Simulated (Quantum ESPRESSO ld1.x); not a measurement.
Lr+, configuration [Rn] 5f14 7s2. Method: Dirac Kohn-Sham, LDA (Slater exchange, Perdew-Zunger correlation), spin-unpolarised, spherical densities, point nucleus; computed with ld1.x of Quantum ESPRESSO 7.5.

X-ray form factor f0, the Fourier transform of the density (f0(0) = 102):

sin(theta)/lambda (1/angstrom),f0 (electrons)
0.05,100.762
0.1,97.521
0.15,93.195
0.2,88.454
0.25,83.622
0.3,78.870
0.4,70.072
0.5,62.612
0.6,56.484
0.8,47.237
1,40.577
1.25,34.310
1.5,29.293
2,21.531

Timing: the calculation behind this took 0.84 s on one thread (processor not recorded).
